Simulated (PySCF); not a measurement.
A PySCF script (with the pyscf-properties extension) for the NMR shieldings of SMILES C=C[Si@@H]1[CH2][GeH2][C]1=C, C$_{5}$H$_{10}$GeSi, on a GFN2-xTB geometry:

```python
import basis_set_exchange as bse
import numpy as np
from pyscf import gto, dft
from pyscf.prop import nmr

atoms = """
C    -2.092380    1.245902   -0.447863
C    -2.063622    0.173781    0.326933
Si   -0.462856   -0.682024    0.833126
C     0.799464    0.560287    1.588100
Ge    1.902255    0.566377   -0.070864
C     0.713042   -0.901059   -0.653264
C     0.734885   -1.762742   -1.655774
H    -3.008845    1.737444   -0.738125
H    -1.182322    1.685118   -0.831201
H    -2.997336   -0.237211    0.687798
H    -0.722318   -1.879627    1.643168
H     1.323156    0.154642    2.450014
H     0.379381    1.517199    1.884339
H     1.796805    1.831181   -0.895181
H     3.385958    0.281988    0.054689
H     1.507936   -1.750691   -2.411819
H    -0.020201   -2.528537   -1.773985
"""
names = dict.fromkeys(["C", "Si", "Ge", "H"], "pcSseg-1")
basis = {el: gto.basis.parse(bse.get_basis(n, elements=[el], fmt="nwchem")) for el, n in names.items()}
mol = gto.M(atom=atoms, basis=basis, charge=0, verbose=0)
mf = dft.RKS(mol, xc="PBE0")
mf.grids.level = 2
mf.grids.alignment = dft.numint.BLKSIZE   # the property module wants whole blocks of grid points
mf.conv_tol = 1e-9
mf.kernel()

calc = nmr.RKS(mf)   # GIAO
C = mf.mo_coeff
Co = C[:, mf.mo_occ > 0]
resp = mf.gen_response(singlet=True, hermi=2)
def vind(x):   # induced exchange potential for any number of trial vectors
    d = np.einsum("pi,xij,qj->xpq", C, 2 * x.reshape(-1, C.shape[1], Co.shape[1]), Co, optimize=True)
    return np.einsum("xpq,pi,qj->xij", resp(d - d.transpose(0, 2, 1)), C, Co, optimize=True).ravel()
mo1, _ = nmr.rhf.solve_mo1(calc, with_cphf=vind)
sigma = calc.kernel(mo1)
for i, s in enumerate(sigma):   # ppm
    w = np.linalg.eigvalsh((s + s.T) / 2)
    print("%2d %-2s iso %8.1f  s11 %8.1f  s22 %8.1f  s33 %8.1f" % (i, mol.atom_pure_symbol(i), w.mean(), *w))
```

**Question.** What are the results?

**Answer.** 
```
 0 C  iso     42.1  s11    -85.4  s22     44.1  s33    167.6
 1 C  iso     43.0  s11    -78.3  s22     30.2  s33    177.0
 2 Si iso    368.0  s11    329.3  s22    363.4  s33    411.2
 3 C  iso    187.2  s11    173.2  s22    190.0  s33    198.3
 4 Ge iso   1460.5  s11   1350.5  s22   1421.4  s33   1609.8
 5 C  iso     17.3  s11    -69.2  s22     -8.4  s33    129.4
 6 C  iso     34.9  s11    -82.5  s22     32.3  s33    154.9
 7 H  iso     25.0  s11     22.4  s22     24.4  s33     28.0
 8 H  iso     25.3  s11     22.3  s22     23.7  s33     30.1
 9 H  iso     24.9  s11     23.3  s22     24.8  s33     26.7
10 H  iso     26.4  s11     23.5  s22     23.8  s33     31.8
11 H  iso     30.8  s11     26.2  s22     27.8  s33     38.5
12 H  iso     31.2  s11     27.4  s22     27.5  s33     38.8
13 H  iso     26.7  s11     21.2  s22     21.7  s33     37.3
14 H  iso     26.6  s11     20.6  s22     21.1  s33     38.0
15 H  iso     25.1  s11     21.3  s22     23.9  s33     30.0
16 H  iso     25.0  s11     21.1  s22     24.1  s33     29.6
```

These numbers come from an equivalent density-fitted implementation of the same equations, which agrees with the script to about 0.01 ppm for H and up to a few tenths of a ppm for heavy atoms, so last digits may differ.

Relativistic effects, spin–orbit coupling among them, are left out; they matter for Ge and for the light atoms bonded to it.

Size and cost of the density-fitted run: 200 basis functions, 78 s wall time on 1 thread of an Intel Xeon, shared host; peak memory 1 GiB.
